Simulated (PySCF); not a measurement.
Isomers of C6H13NSi.

All values: PBE0/pcSseg-1 (PySCF) at GFN2-xTB geometries, gas phase, one conformer each.

Question: Rank by the highest IAO charge on any atom, highest value first.
A. `[CH2:1]=[N:2][C@@:3]1([SiH3:4])[CH2:5][C@@H:6]1[CH2:7][CH3:8]` with C1–N2–C3–Si4 -120°, C5–C6–C7–C8 87°
B. `[CH:1]#[C:2][CH2:3][C@H:4]([CH2:5][CH3:6])[NH:7][SiH3:8]` with C2–C3–C4–C5 -65°, C3–C4–C5–C6 172°, C3–C4–N7–Si8 -87°
C. `[CH3:1][C:2]1=[CH:3][SiH2:4][C@@H:5]([CH3:6])[NH:7][CH2:8]1` with C2–C3–Si4–C5 3°, C3–Si4–C5–C6 -156°, Si4–C5–N7–C8 63°, C5–N7–C8–C2 -61°
D. `[CH2:1]=[CH:2][CH2:3][C@H:4]([CH3:5])[SiH2:6][N:7]=[CH2:8]` with C1–C2–C3–C4 -120°, C2–C3–C4–C5 -177°, C3–C4–Si6–N7 -85°, C4–Si6–N7–C8 118°
E. `[CH3:1][C:2]1=[CH:3][C@@H:4]([CH3:5])[SiH2:6][NH:7][CH2:8]1` with C2–C3–C4–C5 -154°, C3–C4–Si6–N7 43°, C4–Si6–N7–C8 -43°, Si6–N7–C8–C2 22°

Answer: E (+0.891 e), D (+0.869 e), B (+0.745 e), C (+0.710 e), A (+0.616 e).

Question: Rank by dipole moment, lowest first.
A. `[CH:1]#[C:2][CH2:3][C@H:4]([CH2:5][CH3:6])[NH:7][SiH3:8]` with C2–C3–C4–C5 -65°, C3–C4–C5–C6 172°, C3–C4–N7–Si8 -87°
B. `[CH3:1][C:2]1=[CH:3][SiH2:4][C@@H:5]([CH3:6])[NH:7][CH2:8]1` with C2–C3–Si4–C5 3°, C3–Si4–C5–C6 -156°, Si4–C5–N7–C8 63°, C5–N7–C8–C2 -61°
C. `[CH2:1]=[N:2][C@@:3]1([SiH3:4])[CH2:5][C@@H:6]1[CH2:7][CH3:8]` with C1–N2–C3–Si4 -120°, C5–C6–C7–C8 87°

Answer: A (0.82 D), B (1.05 D), C (1.50 D).

Question: Rank by HOMO–LUMO gap, highest first.
A. `[CH:1]#[C:2][CH2:3][C@H:4]([CH2:5][CH3:6])[NH:7][SiH3:8]` with C2–C3–C4–C5 -65°, C3–C4–C5–C6 172°, C3–C4–N7–Si8 -87°
B. `[CH3:1][C:2]1=[CH:3][SiH2:4][C@@H:5]([CH3:6])[NH:7][CH2:8]1` with C2–C3–Si4–C5 3°, C3–Si4–C5–C6 -156°, Si4–C5–N7–C8 63°, C5–N7–C8–C2 -61°
C. `[CH2:1]=[N:2][C@@:3]1([SiH3:4])[CH2:5][C@@H:6]1[CH2:7][CH3:8]` with C1–N2–C3–Si4 -120°, C5–C6–C7–C8 87°
D. `[CH3:1][C:2]1=[CH:3][C@@H:4]([CH3:5])[SiH2:6][NH:7][CH2:8]1` with C2–C3–C4–C5 -154°, C3–C4–Si6–N7 43°, C4–Si6–N7–C8 -43°, Si6–N7–C8–C2 22°

Answer: A (7.38 eV), D (7.13 eV), C (6.46 eV), B (6.00 eV).

All values together:

```csv
SMILES,μ (D),HOMO (eV),LUMO (eV),lowest IAO charge (e),highest IAO charge (e),lowest Hirshfeld charge (e),highest Hirshfeld charge (e)
C#CC[C@H](CC)N[SiH3],0.82,-6.82,0.56,-0.675 (N),+0.745 (Si),-0.230 (N),+0.346 (Si)
CC1=C[C@@H](C)[SiH2]NC1,1.09,-6.53,0.60,-0.683 (N),+0.891 (Si),-0.247 (N),+0.356 (Si)
C=CC[C@H](C)[SiH2]N=C,1.00,-6.81,-0.72,-0.516 (N),+0.869 (Si),-0.230 (N),+0.354 (Si)
C=N[C@@]1([SiH3])C[C@@H]1CC,1.50,-6.81,-0.35,-0.415 (C),+0.616 (Si),-0.136 (N),+0.307 (Si)
CC1=C[SiH2][C@@H](C)NC1,1.05,-5.98,0.02,-0.472 (C),+0.710 (Si),-0.171 (C),+0.309 (Si)
```

Conformers: `[CH:1]#[C:2][CH2:3][C@H:4]([CH2:5][CH3:6])[NH:7][SiH3:8]` with C2–C3–C4–C5 -65°, C3–C4–C5–C6 172°, C3–C4–N7–Si8 -87°; `[CH3:1][C:2]1=[CH:3][C@@H:4]([CH3:5])[SiH2:6][NH:7][CH2:8]1` with C2–C3–C4–C5 -154°, C3–C4–Si6–N7 43°, C4–Si6–N7–C8 -43°, Si6–N7–C8–C2 22°; `[CH2:1]=[CH:2][CH2:3][C@H:4]([CH3:5])[SiH2:6][N:7]=[CH2:8]` with C1–C2–C3–C4 -120°, C2–C3–C4–C5 -177°, C3–C4–Si6–N7 -85°, C4–Si6–N7–C8 118°; `[CH2:1]=[N:2][C@@:3]1([SiH3:4])[CH2:5][C@@H:6]1[CH2:7][CH3:8]` with C1–N2–C3–Si4 -120°, C5–C6–C7–C8 87°; `[CH3:1][C:2]1=[CH:3][SiH2:4][C@@H:5]([CH3:6])[NH:7][CH2:8]1` with C2–C3–Si4–C5 3°, C3–Si4–C5–C6 -156°, Si4–C5–N7–C8 63°, C5–N7–C8–C2 -61°.

Cost: 5 timed runs behind this (PBE0/pcSseg-1 NMR shielding; inputs of 21 atoms) took 40 to 75 s of wall time each (median 73 s), on one thread of various Arm Neoverse processors. The hosts were shared, so the times are rough.
